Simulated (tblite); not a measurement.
CH, charge +1, singlet, at a GFN2-xTB geometry (a state made from the parent by changing its charge); tblite 0.6.0 with GFN1-xTB.

The tblite input:
```
$ tblite run mol.xyz --method gfn1 --charge 1 --spin 0 --etemp 2000 --json tblite.json --no-restart

# file mol.xyz
2

C     -0.00000000    -0.00000000    -0.17147693
H      0.00000000     0.00000000     1.02886157
```

What the program printed (banner, timings and long lists left out):

```
xTB calculator
 | screened Coulomb repulsion
 | Coulomb electrostatics
 |  * isotropic Klopman-Ohno-Mataga-Nishimoto electrostatics
 |  * onsite third-order electrostatics
 | DFT-D3(BJ) dispersion correction

halogen bonding energy    0.0000000000000E+00 Eh
repulsion energy          6.9376007926112E-03 Eh
dispersion energy        -9.5335200452243E-05 Eh
number of electrons       4.0000000000000E+00 e
integral cutoff           1.9731147476801E+01 bohr

------------------------------------------------------------
  cycle        total energy    energy error   density error
------------------------------------------------------------
      1     -1.749292161842  -1.7561344E+00   3.0354618E-01
      2     -1.769321768574  -2.0029607E-02   8.6486035E-02
      3     -1.770125547061  -8.0377849E-04   2.5955402E-02
      4     -1.770129992791  -4.4457298E-06   7.6072459E-04
      5     -1.770130075810  -8.3019407E-08   2.7013478E-06
------------------------------------------------------------

electronic energy        -1.7769723414024E+00 Eh
total energy             -1.7701300758103E+00 Eh

Post processing:
 | Mayer-Wiberg bond orders

[Info] JSON dump of results written to 'tblite.json'
```
